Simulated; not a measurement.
Reactions of `C[O][Sc]([NH2])[OH]`.

Gas-phase electronic energies from the program, PBE0-D4/def2-TZVP geometries. CCSD(T)/CBS is the MP2 limit (def2-TZVPP, def2-QZVPP) plus CCSD(T) − MP2 in def2-TZVPP, frozen cores. DFT in def2-TZVPP. For Ge, Sc outer-core shells are correlated without core-valence functions, which leaves a few kJ/mol of doubt a bond. Scalar relativity is left out up to krypton. Each species was taken in one conformer, which may not be the lowest.

```csv
reaction,CCSD(T)/CBS(def2) (kJ/mol)
`C[O][Sc]([NH2])[OH]` + `[OH][Ge][OH]` → `C[O][Sc]([OH])[OH]` + `[NH2][Ge][OH]`,-44
`C[O][Sc]([NH2])[OH]` + `[F][Al]([F])[O][SiH3]` → `[NH2][Sc]([OH])[F]` + `C[O][Al]([F])[O][SiH3]`,?
`C[O][Sc]([NH2])[OH]` + `C[O][Ge]([OH])([O]C)[O]C` → `C[O][Ge]([O]C)([O]C)[O]C` + `[NH2][Sc]([OH])[OH]`,5
`C[O][Sc]([NH2])[OH]` + `SCBCl` → `[NH2][Sc]([OH])[Cl]` + `COBCS`,-104
`C[O][Sc]([NH2])[OH]` + `[OH][Ge][F]` → `[NH2][Sc]([OH])[OH]` + `C[O][Ge][F]`,3
`C[O][Sc]([NH2])[OH]` + `CC1C=N1` → `CC1(C)C=N1` + `[NH2][Sc]([OH])[OH]`,?
```

**Question.** Fill in the missing values. (An estimate is asked.)

**Answer.** Computed: `C[O][Sc]([NH2])[OH]` + `[F][Al]([F])[O][SiH3]` → `[NH2][Sc]([OH])[F]` + `C[O][Al]([F])[O][SiH3]`: +5.2 kJ/mol; `C[O][Sc]([NH2])[OH]` + `CC1C=N1` → `CC1(C)C=N1` + `[NH2][Sc]([OH])[OH]`: -66.8 kJ/mol.

Largest T1 diagnostic: 0.016, for `[NH2][Sc]([OH])[F]`.

Wall times of runs on species here: PBE0-D4/def2-TZVP vibrational analysis (12 runs), 16 s to 2.8 min each. They ran on 2 to 4 threads of various AMD EPYC, Arm Neoverse and Intel Xeon processors (where recorded), plus one NVIDIA H100 GPU for one of the runs. Some shared hosts and GPUs; development build.
